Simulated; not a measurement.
Coulomb parameter of the 6d shell of the seaborgium ion Sg3+ in the model configuration [Rn] 5f14 6d1.5 7p1.5, as a second difference U = [E(n + 0.25) + E(n - 0.25) - 2 E(n)] / (0.25)^2 with all orbitals relaxed. "Bare": the charge of the atom changes with n. "Screened": the 7p shell takes up the change at fixed total charge, which measures U(6d,6d) + U(7p,7p) - 2 U(6d,7p). Calculated with a radial shooting solver on a logarithmic mesh with Libxc functionals: Dirac Kohn-Sham, LDA (Slater exchange, Perdew-Wang correlation), spin-unpolarised, spherical densities, finite nucleus; open shells are shared between the two j in proportion to 2j + 1; Fermi nuclear charge, rms radius 5.97 fm (estimated from 0.836 A^(1/3) + 0.57 fm).

case                      configuration  E - E(n) (eV)
start             [Rn] 5f14 6d1.5 7p1.5          0.000
bare +0.25       [Rn] 5f14 6d1.75 7p1.5         -8.059
bare -0.25       [Rn] 5f14 6d1.25 7p1.5          8.738
screened +0.25  [Rn] 5f14 6d1.75 7p1.25         -2.576
screened -0.25  [Rn] 5f14 6d1.25 7p1.75          2.657

U(bare) = 10.857 eV, U(screened by 7p) = 1.299 eV.

Cost: 5 timed runs behind this took 0.28 s of wall time each, on one thread (processor not recorded).
